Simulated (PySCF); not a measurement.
vanadium atom (V), quartet.

PySCF was given this input:
```python
from pyscf import gto, scf, dft

mol = gto.M(
    atom='''
V     0.00000000    0.00000000    0.00000000
''',
    basis='3-21g',
    spin=3,
    verbose=4,
)

mf = dft.UKS(mol)
mf.xc = 'm06'
mf.kernel()
```

Q: What does this run give for the total energy, dipole moment, HOMO energy, number of basis functions?

A: 
```yaml
total_energy: -939.201580 Ha
dipole_moment: 0.00 D
HOMO energy: -5.04 eV
number_of_basis_functions: 27
```

These values belong to the state on which the SCF converged, which isn't shown to be the lowest.
